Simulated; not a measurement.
The numbers below are computed, except where a source is named.
Species: O V. Configuration: 1s1.75 2s2 3s0.25 (fractional occupations, a model configuration).

Code: a radial shooting solver on a logarithmic mesh with Libxc functionals. Model: Dirac Kohn-Sham, PBE, spin-unpolarised, spherical densities, finite nucleus; Fermi nuclear charge, rms radius 2.6991 fm.

Energy parts (eV):
total: -1711.545
kinetic: 1712.118
electron-nucleus: -3677.627
Hartree: 400.395
exchange-correlation: -146.431

Orbitals (lengths in bohr, moments of r in powers of bohr; <r^-3> diverges for s and p1/2):
orbital,occ.,eigenvalue (eV),<r^4>,<r^-3>,<r^2>,small-component weight
1s1/2,1.75,-643.3037,0.007012,-,0.05204,7.92e-04
2s1/2,2,-108.0257,1.596,-,0.9671,1.38e-04
2p1/2,0,-95.2271,1.326,-,0.8224,1.28e-04
2p3/2,0,-95.1435,1.330,10.83,0.8239,1.28e-04
3s1/2,0.25,-38.4497,54.92,-,6.124,4.53e-05

The highest occupied level is 3s1/2 at -38.450 eV. The configuration is held as typed, so some empty levels lie below it. The density falls to 0.001 e/bohr^3 at r = 2.81 bohr.

Time and hardware: the calculation behind this took 0.04 s on one thread (processor not recorded).
